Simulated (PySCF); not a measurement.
Cartesian coordinates (Å):
```xyz
5

B     -0.5471    -0.0349     0.0048
C      0.9275    -0.2896    -0.0047
H     -1.3257    -0.9432     0.0206
H     -0.9600     1.0936    -0.0035
H      1.9053     0.1740    -0.0173
```
Charge 0, spin multiplicity 3.

Q: Predict the total energy, dipole moment and highest occupied spin orbital from PySCF with PBE0-D3(BJ)/def2-TZVP.

A: 
- total energy: -64.5400 Ha
- dipole moment: 0.203 e·Å
- highest occupied spin orbital: -7.13 eV
